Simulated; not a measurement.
Db4+, configuration [Hg] 5f14 6p5 6d1 6f1 (not the ground configuration).

Calculated with a radial shooting solver on a logarithmic mesh with Libxc functionals: scalar-relativistic Kohn-Sham, MS2 meta-GGA, spin-unpolarised, spherical densities, finite nucleus; meta-GGA in the generalised Kohn-Sham scheme; Fermi nuclear charge, rms radius 5.96 fm (estimated from 0.836 A^(1/3) + 0.57 fm).

Energy parts (hartree):
| part | energy |
|---|---|
| total | -39442.5588 |
| kinetic | 49650.2167 |
| electron-nucleus | -102663.3379 |
| Hartree | 14169.6458 |
| exchange-correlation | -599.0835 |

Orbitals (lengths in bohr, moments of r in powers of bohr):
orbital	occ.	eigenvalue (hartree)	<r>	<r^4>
1s	2	-5944.693	0.01105	9.312e-08
2s	2	-1175.254	0.04632	0.00001183
2p	6	-921.1266	0.04520	0.00001275
3s	2	-310.3989	0.1202	0.0004170
3p	6	-241.7815	0.1278	0.0005654
3d	10	-194.2079	0.1173	0.0004483
4s	2	-86.54642	0.2571	0.007920
4p	6	-64.25687	0.2833	0.01200
4d	10	-46.07690	0.2926	0.01466
4f	14	-28.33443	0.2806	0.01414
5s	2	-22.04713	0.5161	0.1231
5p	6	-14.82835	0.5894	0.2147
5d	10	-8.44886	0.6741	0.3944
5f	14	-2.61290	0.8832	1.536
6s	2	-4.80588	1.102	2.582
6p	5	-3.03581	1.363	6.209
6d	1	-1.58113	1.869	23.54
6f	1	-0.69411	3.445	264.7

The highest occupied level is 6f at -18.888 eV. Summed over all electrons, <r^2> = 54.62 bohr^2, which gives a Langevin (diamagnetic) susceptibility term of -43.3 x 10^-6 cm^3/mol. The electron density at the nucleus is 2.135e+07 e/bohr^3 (large components only). The density falls to 0.001 e/bohr^3 at r = 4.27 bohr.

Time and hardware: the run behind this needed 0.13 s of wall time on one thread (processor not recorded).
